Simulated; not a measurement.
Program: an electronic-structure code. Geometries: PBE0-D4/def2-TZVP. ΔE: electronic, gas phase. CCSD(T)/CBS is the MP2 limit (def2-TZVPP, def2-QZVPP) plus CCSD(T) − MP2 in def2-TZVPP, frozen cores. This one scheme is used for every species. For Se outer-core shells are correlated without core-valence functions, which leaves a few kJ/mol of doubt a bond. Scalar relativity is left out up to krypton. One conformer a species, not always the lowest.

Consider the formal exchange of groups at the Se–C bond: `COC(O)[SeH]` + `NBF` → `NB(F)[SeH]` + `COCO`.

`COC(O)[SeH]`:

```xyz
11

C    -1.228    0.557   -0.969
O    -0.263    0.810    0.036
C     0.668   -0.187    0.155
O     0.039   -1.336    0.629
Se    2.125    0.421    1.340
H    -1.851   -0.303   -0.715
H    -0.743    0.379   -1.937
H    -1.845    1.451   -1.038
H     1.167   -0.381   -0.810
H     0.714   -1.991    0.827
H     1.218    0.580    2.483
```

`NBF`:

Z-matrix (Å, degrees):
```
N
B 1 1.389
H 1 1.006 2 122.9
H 1 1.004 2 122.4 3 -180.0
F 2 1.337 1 119.2 3 0.0
H 2 1.196 1 121.8 3 -180.0
```

`NB(F)[SeH]`:

Cartesian coordinates in Å:
```
N -0.610 -1.012 0.338
B -0.115 0.184 -0.175
F -0.869 0.897 -1.016
Se 1.673 0.844 0.313
H -0.104 -1.602 0.972
H -1.524 -1.351 0.090
H 1.549 2.041 -0.522
```

`COCO`:

Cartesian coordinates in Å:
```
C 0.701 -0.145 1.134
O 0.779 -0.283 -0.266
C -0.252 0.360 -0.942
O -1.505 -0.223 -0.733
H 1.558 -0.669 1.558
H 0.747 0.912 1.427
H -0.222 -0.579 1.531
H 0.034 0.338 -1.999
H -0.356 1.399 -0.604
H -1.485 -1.110 -1.105
```

```csv
species,CCSD(T)/def2-TZVPP energy (Eh)
`COC(O)[SeH]`,-2630.03593
`NBF`,-181.10681
`NB(F)[SeH]`,-2581.25907
`COCO`,-229.92102
```

Q: Work out ΔE.

A: ΔE = (-2581.25907) + (-229.92102) − (-2630.03593) − (-181.10681) = -0.03735 Eh = -98.1 kJ/mol. CCSD(T)/CBS gives -98.3 kJ/mol.

Largest T1 diagnostic among the species: 0.012.

In def2-TZVPP, CCSD(T) changes the Hartree–Fock value by +8.6 kJ/mol (the triples alone add +2.4 kJ/mol) and MP2 changes it by +7.9 kJ/mol. From PBE to PBE0 (25 % exact exchange), in def2-TZVPP and without D4, ΔE moves by −5.6 kJ/mol.

Wall-clock times of runs on species here (6 to 11 atoms): PBE0-D4/def2-TZVPP single point (4 runs), 0.45 to 3.6 s each on 2 to 4 threads; MP2/def2-QZVPP single point (2 runs), 18 to 30 s each on 2 to 4 threads; CCSD(T)/def2-TZVPP single point (4 runs), 3.1 s to 5.5 min each on 2 to 4 threads, plus one NVIDIA H100 GPU for one of the runs; CCSD(T)/def2-QZVPP single point (2 runs), 31 s to 2.8 min each on 2 threads, plus one NVIDIA H100 GPU for one of the runs. They ran on various AMD EPYC and Arm Neoverse processors (where recorded). Some hosts and some GPUs were shared with other jobs. The program was a development build.
